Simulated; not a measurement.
The nuclear charge of neutral americium is varied continuously with 95 electrons held in [Rn] 5f7 7s2. All-electron calculation, scalar-relativistic Kohn-Sham, r2SCAN, spin-polarised, spherical densities, finite nucleus; open shells are filled with parallel spins first (spin-orbit coupling, left out, can overturn this in heavy ions); meta-GGA in the generalised Kohn-Sham scheme; Fermi nuclear charge, rms radius 5.9048 fm. Program: a radial shooting solver on a logarithmic mesh with Libxc functionals. By the Hellmann-Feynman theorem dE/dZ = E(electron-nucleus)/Z, the electronic potential at the nucleus (averaged over a nucleus of fixed radius). The scalar-relativistic energy here is not variational (the density holds large components alone), so the two differ by a part that grows with Z.

Z     E (hartree)  E(electron-nucleus)/Z (hartree)  HOMO  e(HOMO) (eV)  <r> HOMO (bohr)
94.8  -30205.2991                         -810.659    5f        -1.942            1.359
95    -30369.9628                         -813.620    7s        -3.615            4.370
95.2  -30535.2386                         -816.584    7s        -4.793            4.170
95.4  -30701.1277                         -819.553    7s        -6.044            4.001
95.6  -30867.6311                         -822.528    7s        -7.362            3.856
95.8  -31034.7501                         -825.508    7s        -8.742            3.728
96    -31202.4861                         -828.494    7s       -10.180            3.614

The central difference of E at Z = 95 is -824.849 hartree, to compare with the third column; the second derivative is -15.3 hartree.

Run times: 7 timed runs behind this took 0.33 to 1.8 s of wall time each (median 0.37 s), on one thread (processor not recorded).
